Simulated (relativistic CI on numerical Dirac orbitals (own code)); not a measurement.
Inner-shell lines of Og¹⁰¹⁺

Calculated at this level of theory: Dirac-Coulomb-Breit CI, separate exchange-only KLI orbitals for each configuration, a model potential for QED, valence Slater integrals scaled by 0.9 (own radial code, finite nucleus).

CI space (outside the closed core 1s2 2p6): 2s²3s²3p⁵, 2s3s²3p⁶, 2s3s²3p⁵4p, 2s²3s3p⁶, 2s3s3p⁶4p. Levels of other configurations are missing.

The table holds the strongest lines. The upper levels have an inner-shell vacancy. Auger decay, open to those above the ionisation limit, is not computed, and radiative decays to configurations outside the model are missing too. Absolute energies can be off by a few tenths of a per cent, and at this charge the scaling can make term splittings too narrow, so close lines can change order. LS names give the leading component, which can be well under half, for lower levels too. Brackets number the levels in order of energy.

```csv
λ (Å),Upper,Lower,A (s⁻¹),gA (s⁻¹)
0.351588,2s3s²3p⁶ ²S1/2 [4],2s²3s²3p⁵ ²P°1/2 [2],7.12e+15,1.42e+16
0.31556,2s3s²3p⁶ ²S1/2 [4],2s²3s²3p⁵ ²P°3/2 [1],2.25e+15,4.50e+15
0.271032,2s3s²3p⁵4p ²D5/2 [5],2s²3s²3p⁵ ²P°3/2 [1],1.62e+15,9.74e+15
0.271029,2s3s²3p⁵4p ⁴P3/2 [6],2s²3s²3p⁵ ²P°3/2 [1],8.40e+14,3.36e+15
0.271018,2s3s3p⁶4p ⁴P°3/2 [19],2s²3s3p⁶ ²S1/2 [3],1.56e+15,6.24e+15
0.270944,2s3s²3p⁵4p ²P1/2 [7],2s²3s²3p⁵ ²P°3/2 [1],1.65e+15,3.29e+15
0.270922,2s3s²3p⁵4p ²D3/2 [8],2s²3s²3p⁵ ²P°3/2 [1],7.89e+14,3.15e+15
0.270667,2s3s²3p⁵4p ²D3/2 [16],2s²3s²3p⁵ ²P°1/2 [2],1.63e+15,6.53e+15
0.270495,2s3s3p⁶4p ²P°1/2 [21],2s²3s3p⁶ ²S1/2 [3],1.24e+15,2.49e+15
0.270405,2s3s²3p⁵4p ⁴P1/2 [18],2s²3s²3p⁵ ²P°1/2 [2],1.45e+15,2.89e+15
0.261934,2s3s²3p⁵4p ²P3/2 [10],2s²3s²3p⁵ ²P°3/2 [1],3.73e+14,1.49e+15
0.261896,2s3s²3p⁵4p ⁴P5/2 [11],2s²3s²3p⁵ ²P°3/2 [1],4.26e+14,2.56e+15
0.261886,2s3s²3p⁵4p ²P1/2 [12],2s²3s²3p⁵ ²P°3/2 [1],5.91e+14,1.18e+15
0.261869,2s3s3p⁶4p ²P°3/2 [27],2s²3s3p⁶ ²S1/2 [3],5.18e+14,2.07e+15
0.261843,2s3s²3p⁵4p ²D5/2 [13],2s²3s²3p⁵ ²P°3/2 [1],3.73e+14,2.24e+15
0.26184,2s3s3p⁶4p ²P°1/2 [28],2s²3s3p⁶ ²S1/2 [3],7.96e+14,1.59e+15
0.261804,2s3s²3p⁵4p ²P3/2 [14],2s²3s²3p⁵ ²P°3/2 [1],4.33e+14,1.73e+15
0.261533,2s3s²3p⁵4p ²P1/2 [24],2s²3s²3p⁵ ²P°1/2 [2],8.05e+14,1.61e+15
0.261478,2s3s²3p⁵4p ²D3/2 [25],2s²3s²3p⁵ ²P°1/2 [2],5.25e+14,2.10e+15
0.261404,2s3s3p⁶4p ²P°3/2 [29],2s²3s3p⁶ ²S1/2 [3],2.85e+14,1.14e+15
```

The calculation behind this took 0.12 s (wall time) on one thread (processor not recorded).
